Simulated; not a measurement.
Problem. The mean radii <r> (bohr) of the occupied orbitals of an atom or ion are listed with their occupations. All-electron calculation, non-relativistic Kohn-Sham, LDA (Slater exchange, Perdew-Zunger correlation), spin-polarised, spherical densities, point nucleus. Program: a radial shooting solver on a logarithmic mesh with Libxc functionals.

| orbital | occ. | <r> |
|---|---|---|
| 1s down | 1 | 0.01681 |
| 1s up | 1 | 0.01681 |
| 2s up | 1 | 0.07042 |
| 2s down | 1 | 0.07042 |
| 2p up | 3 | 0.05939 |
| 2p down | 3 | 0.05939 |
| 3s up | 1 | 0.1757 |
| 3s down | 1 | 0.1757 |
| 3p up | 3 | 0.1667 |
| 3p down | 3 | 0.1667 |
| 3d up | 5 | 0.1446 |
| 3d down | 5 | 0.1446 |
| 4s up | 1 | 0.3770 |
| 4s down | 1 | 0.3769 |
| 4p up | 3 | 0.3768 |
| 4p down | 3 | 0.3768 |
| 4d up | 5 | 0.3742 |
| 4d down | 5 | 0.3742 |
| 4f up | 7 | 0.3638 |
| 4f down | 7 | 0.3638 |
| 5s up | 1 | 0.7863 |
| 5s down | 1 | 0.7859 |
| 5p up | 3 | 0.8228 |
| 5p down | 3 | 0.8224 |
| 5d up | 5 | 0.9254 |
| 5d down | 5 | 0.9248 |
| 6s up | 1 | 1.733 |
| 6s down | 1 | 1.737 |
| 6p up | 3 | 1.928 |
| 6p down | 3 | 1.934 |
| 5f up | 1 | 1.400 |

Name the element and its charge. Open shells, if any, are filled with parallel spins first.

Solution. Z = 90, thorium, charge +3: Th3+ in [Rn] 5f1. The 1s radius gives Z: for a bare nucleus <r> = 1.5/Z, 0.01667 bohr for Z = 90, and screening makes it slightly larger (0.01681 here). The occupations add up to 87, and the charge is Z minus that.

Run time: the calculation behind this took 0.23 s of wall time on one thread (processor not recorded).
